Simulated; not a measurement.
Values are calculated unless marked as measured or tabulated.
Removal energies from the rutherfordium ion Rf9+, [Hg] 5f10 6p5, by Delta-SCF beside the eigenvalue of the level emptied. Code: a radial shooting solver on a logarithmic mesh with Libxc functionals. Model: scalar-relativistic Kohn-Sham, PBEsol, spin-polarised, spherical densities, finite nucleus; Fermi nuclear charge, rms radius of each element as measured or else 0.836 A^(1/3) + 0.57 fm. Open shells are filled with parallel spins first.

\begin{tabular}{lrrr}
removed from & final configuration & Delta-SCF (eV) & -eigenvalue (eV) \\ \hline
6p & [Hg] 5f10 6p4 & 164.89 & 156.75 \\
5f & [Hg] 5f9 6p5 & 167.92 & 156.39 \\
6s & [Xe] 4f14 5d10 5f10 6s1 6p5 & 218.60 & 209.15 \\
5d & [Xe] 4f14 5d9 5f10 6s2 6p5 & 326.84 & 314.12 \\
\end{tabular}

Run times: 5 timed runs behind this took 0.34 to 0.35 s of wall time each (median 0.34 s), on one thread (processor not recorded).
